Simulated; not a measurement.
Neutral mendelevium, configuration [Rn] 5f13 7s1 6d1 (not the ground configuration). All-electron calculation, Dirac Kohn-Sham, PBE, spin-unpolarised, spherical densities, point nucleus; open shells are shared between the two j in proportion to 2j + 1. Program: a radial shooting solver on a logarithmic mesh with Libxc functionals.

Normalised radial functions P(r) = r R(r) (large component), r in bohr:

| r | 6p3/2 | 6d3/2 |
|---|---|---|
| 0.0005872 | 0.0006 | 0.0000 |
| 0.0006946 | 0.0009 | 0.0000 |
| 0.0008216 | 0.0012 | 0.0000 |
| 0.0009719 | 0.0016 | 0.0000 |
| 0.00115 | 0.0021 | 0.0000 |
| 0.00136 | 0.0029 | 0.0000 |
| 0.001609 | 0.0039 | 0.0001 |
| 0.001903 | 0.0052 | 0.0001 |
| 0.002251 | 0.0070 | 0.0001 |
| 0.002663 | 0.0094 | 0.0002 |
| 0.00315 | 0.0125 | 0.0003 |
| 0.003727 | 0.0165 | 0.0004 |
| 0.004409 | 0.0218 | 0.0006 |
| 0.005215 | 0.0285 | 0.0008 |
| 0.006169 | 0.0371 | 0.0012 |
| 0.007298 | 0.0477 | 0.0018 |
| 0.008633 | 0.0606 | 0.0026 |
| 0.01021 | 0.0759 | 0.0038 |
| 0.01208 | 0.0935 | 0.0056 |
| 0.01429 | 0.1127 | 0.0081 |
| 0.0169 | 0.1323 | 0.0117 |
| 0.02 | 0.1502 | 0.0166 |
| 0.02365 | 0.1631 | 0.0232 |
| 0.02798 | 0.1670 | 0.0319 |
| 0.0331 | 0.1568 | 0.0427 |
| 0.03916 | 0.1278 | 0.0553 |
| 0.04632 | 0.0770 | 0.0690 |
| 0.05479 | 0.0056 | 0.0819 |
| 0.06481 | -0.0790 | 0.0911 |
| 0.07667 | -0.1609 | 0.0926 |
| 0.0907 | -0.2170 | 0.0821 |
| 0.1064 | -0.2230 | 0.0578 |
| 0.1259 | -0.1624 | 0.0169 |
| 0.1489 | -0.0353 | -0.0350 |
| 0.1762 | 0.1274 | -0.0868 |
| 0.2084 | 0.2667 | -0.1221 |
| 0.2465 | 0.3153 | -0.1246 |
| 0.2916 | 0.2292 | -0.0848 |
| 0.345 | 0.0198 | -0.0073 |
| 0.4081 | -0.2369 | 0.0869 |
| 0.4828 | -0.4262 | 0.1656 |
| 0.5711 | -0.4471 | 0.1971 |
| 0.6756 | -0.2658 | 0.1633 |
| 0.7991 | 0.0645 | 0.0685 |
| 0.9453 | 0.4336 | -0.0650 |
| 1.118 | 0.7299 | -0.2073 |
| 1.323 | 0.8851 | -0.3330 |
| 1.565 | 0.8876 | -0.4264 |
| 1.851 | 0.7715 | -0.4825 |
| 2.19 | 0.5921 | -0.5041 |
| 2.59 | 0.4039 | -0.4982 |
| 3.064 | 0.2445 | -0.4730 |
| 3.625 | 0.1303 | -0.4349 |
| 4.288 | 0.0602 | -0.3873 |
| 5.072 | 0.0236 | -0.3321 |
| 6 | 0.0076 | -0.2726 |
| 7.098 | 0.0020 | -0.2133 |
| 8.396 | 0.0004 | -0.1581 |
| 9.932 | 0.0001 | -0.1098 |
| 11.75 | 0.0000 | -0.0706 |
| 13.9 | 0.0000 | -0.0413 |
| 16.44 | 0.0000 | -0.0215 |
| 19.45 | 0.0000 | -0.0098 |

6p3/2: eigenvalue -22.187 eV, 4 radial nodes at r = 0.0554, 0.155, 0.350, 0.776 bohr, <r> = 1.68 bohr, 90 % of the charge inside 2.46 bohr. 6d3/2: eigenvalue -0.927 eV, 3 radial nodes at r = 0.133, 0.350, 0.874 bohr, <r> = 3.98 bohr, 90 % of the charge inside 7.02 bohr.

Cost: the run behind this took 0.3 s of wall time on one thread (processor not recorded).
